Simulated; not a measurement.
The gradient vanishes at this geometry of [TaH4]+.

```xyz
5

Ta    -0.3059    -0.3059     0.0000
H      1.3613     0.0688     0.0000
H      0.0688     1.3613     0.0000
H     -1.8105     0.6864     0.0000
H      0.6864    -1.8105     0.0000
```
Charge +1, spin multiplicity 1.

Q: Is this stationary point a minimum or a saddle point for r2SCAN0/def2-TZVP with def2 ECPs, restricted as run? Give the evidence from the Hessian.

A: Saddle of order 2, 1745i, 1233i cm⁻¹. Harmonic wavenumbers (cm⁻¹): 1745i, 1233i, 132, 808, 1040, 1641, 1911, 2009, 2055. The lowest imaginary mode moves mainly H4, H5. Stepping along it and relaxing lowers the energy by 59.9 kcal/mol: the bonds are kept, in a shape that is four-coordinate with largest angles of 112° and 112° (that point against this one: H–Ta 1.70 against 1.71/1.80 Å; sorted bond angles differing by up to 62°), and the point group is then C4v (minimum). Another start of this set ends 14.4 kcal/mol lower than the final point (tetrahedral; that end against the C4v minimum: sorted bond angles differing by up to 38°; Td). Spin–orbit coupling is left out, which matters for heavy atoms.
